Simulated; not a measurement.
Compare A (`C=CCI`) with its isomer B (`C=C(C)I`).

Calculated with an electronic-structure code (gas phase, PBE0-D4/def2-TZVP geometries, no zero-point term in ΔE). CCSD(T)/CBS is the MP2 limit (def2-TZVPP, def2-QZVPP) plus CCSD(T) − MP2 in def2-TZVPP, frozen cores. Functionals use def2-TZVPP. B3LYP here is the variant with VWN-RPA as its local correlation; programs differ in this. Elements past krypton have def2 core potentials. For I outer-core shells are correlated without core-valence functions, which leaves a few kJ/mol of doubt a bond. Each species was taken in one conformer, which may not be the lowest.

A:

```xyz
9

C     0.007    0.483   -1.361
C     0.528    0.109   -0.200
C    -0.273   -0.125    1.017
I    -0.230   -2.214    1.584
H    -1.063    0.622   -1.483
H     0.630    0.661   -2.229
H     1.601   -0.037   -0.107
H    -1.324    0.118    0.885
H     0.125    0.383    1.893
```

B:

Z-matrix (Å, degrees):
```
C
C 1 1.487
H 1 1.093 2 111.0
H 1 1.093 2 111.0 3 119.0
H 1 1.093 2 110.0 3 -120.5
I 2 2.103 1 114.4 3 -59.4
C 2 1.322 1 126.1 3 120.6
H 7 1.081 2 123.0 1 180.0
H 7 1.086 2 119.3 1 -0.0
```

(1) Which isomer does CCSD(T)/CBS put lower? Give the gap. (Estimate.)

(2) Give E(B) − E(A) in kJ/mol with B3LYP-D4, ωB97M-V, CCSD/def2-TZVPP, CCSD(T)/def2-TZVPP, B3LYP, PBE-D4, MP2/def2-TZVPP. (Estimate.)

Largest T1 diagnostic: 0.009.

Results:

(1) The program gave: B, by 3.1 kJ/mol.

(2) The program gave: B3LYP-D4 -1.8, ωB97M-V -4.4, CCSD/def2-TZVPP -3.1, CCSD(T)/def2-TZVPP -4.3, B3LYP 0.2, PBE-D4 -5.2, MP2/def2-TZVPP -8.1. None reverses the order clearly.

In def2-TZVPP, CCSD(T) changes the Hartree–Fock value by −9.6 kJ/mol (the triples alone add −1.2 kJ/mol) and MP2 changes it by −13.4 kJ/mol.

Wall-clock times of runs on species here (9 atoms): PBE-D4/def2-TZVPP single point (2 runs), 2.1 to 2.5 s each on 2 to 4 threads; CCSD(T)/def2-TZVPP single point (2 runs), 69 s to 1.9 min each on 2 to 4 threads, plus one NVIDIA H100 GPU for one of the runs. They ran on AMD EPYC 7R13 or Arm Neoverse V1. The hosts and some GPUs were shared, and the program was a development build.
